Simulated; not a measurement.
Values are calculated unless marked as measured or tabulated.
Question: Th9+, configuration [Hg] 6p1. Level of theory: non-relativistic Kohn-Sham, TPSS, spin-polarised, spherical densities, point nucleus; open shells are filled with parallel spins first (spin-orbit coupling, left out, can overturn this in heavy ions); meta-GGA in the generalised Kohn-Sham scheme; relativity is left out, which matters for an element this heavy (a radial shooting solver on a logarithmic mesh with Libxc functionals). Some entries of the table are withheld. Estimate them.

orbital,occ.,eigenvalue (hartree),<1/r> (bohr^-1)
1s up,1,-3532.595,89.46
1s down,1,-3532.593,89.46
2s up,1,-612.9567,21.19
2s down,1,-612.9561,21.19
2p up,3,-592.4987,21.23
2p down,3,-592.4973,21.23
3s up,1,-156.2991,8.326
3s down,1,-156.2982,8.326
3p up,3,-146.3768,8.286
3p down,3,-146.3755,8.286
3d up,5,-127.9101,8.232
3d down,5,-127.9087,8.232
4s up,1,-41.98494,3.751
4s down,1,-41.98345,3.751
4p up,3,-37.44268,3.671
4p down,3,-37.44089,3.671
4d up,5,-29.01419,3.515
4d down,5,-29.01210,3.516
4f up,7,-17.40958,3.268
4f down,7,-17.40721,3.268
5s up,1,-12.27983,1.723
5s down,1,-12.27402,1.723
5p up,3,-10.55097,1.636
5p down,3,-10.54472,1.636
5d up,5,-7.54237,1.446
5d down,5,-7.53317,1.448
6s up,1,-4.86446,0.8289
6s down,1,-4.80617,0.8315
6p up,1,-4.27480,0.7728
6p down,0,-4.21645,0.7727
5f up,0,-4.12690,(1)
5f down,0,-4.10267,(2)
7s up,0,-2.61546,0.4816
7s down,0,-2.59402,0.4831

Answer: 
(1) 5f up <1/r> (bohr^-1): 1.074
(2) 5f down <1/r> (bohr^-1): 1.082

Run time: the calculation behind this needed 0.25 s of wall time on one thread (processor not recorded).
